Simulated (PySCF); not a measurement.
Structure elucidation problem

An unknown has the formula C₅H₉FO₂Si. Its calculated NMR data are:

1H NMR (500 MHz, computed): δ 5.63 (m, 2H), 4.97 (t, 2H), 3.82 (s, 3H), 1.52 (t, 2H).

13C{1H} NMR (computed): δ 206.8 (C), 86.4 (CH2), 54.3 (CH3), 29.8 (C), 10.1 (CH2).

- σ from GIAO-PBE0/pcSseg-1
- geometry from GFN2-xTB
- program: PySCF 2.14
- equivalent nuclei averaged, in vacuum, no relativistic terms, one conformer

δ = σ(ref) − σ, references computed at the same level: TMS for 1H, 13C.

Question: Which of these isomers gave the spectra?
A. CO[SiH2]CC(=C=O)CF
B. CO[C@@H]1C=C(F)[SiH2]OC1
C. C/C(=C/C=O)O[SiH2]CF
D. CC(=O)[Si@@H](C=O)[C@@H](C)F
E. CC(=O)C[SiH2]O/C=C/F

Answer: A. 

1. Rings plus π bonds: 2 (no ring in the answer).
2. 5 carbon signals for 5 carbons: no two carbons are equivalent.
3. Carbon types of the structure: 2 × C, 2 × CH2, 1 × CH3, leaving 2 H on heteroatoms.
4. δC 206.8: central carbon of a ketene.
5. δC 86.4: allylic sp3 CH2 bonded to F; pulled downfield by the heteroatom.
6. δH 5.63: hydrogen on an allylic sp3 CH2 bonded to F; its carbon carries F, an electronegative neighbour.
7. δH 3.82: hydrogen on a methyl carbon bonded to O; its carbon carries O, an electronegative neighbour.
8. δH 1.52: hydrogen on an allylic sp3 CH2 bonded to Si; allylic position.

The others: CC(=O)C[SiH2]O/C=C/F would give 5 signals for carbon-bound and other non-exchanging H, not 4; CO[C@@H]1C=C(F)[SiH2]OC1 would give 7 signals for carbon-bound and other non-exchanging H, not 4; CC(=O)[Si@@H](C=O)[C@@H](C)F would give 5 signals for carbon-bound and other non-exchanging H, not 4; C/C(=C/C=O)O[SiH2]CF would give 5 signals for carbon-bound and other non-exchanging H, not 4.

Splittings by 19F in the carbon and heteronuclear signals aren't shown, as no couplings were computed. Shifts are as computed. Against solution values, carbons near 30 ppm lie about +3 ppm off and those near 130 ppm about +5 ppm. Of 1309 compounds with measured shifts, 239 miss one by over three times the rms of a fit or turn the order of signals round; such compounds aren't used in these exercises. No couplings were computed; multiplicities are counted from neighbouring protons, with m where these are inequivalent, close in shift, in a saturated or five-membered ring or joined by F or P, and br s for small geminal =CH2 splittings.

Run times: 5 timed runs behind this (PBE0/pcSseg-1 NMR shielding; inputs of 18 atoms) took 38 to 74 s of wall time each (median 70 s), on one thread of Arm Neoverse N1 or Arm Neoverse V2. The hosts were shared with other jobs, which can slow a run.
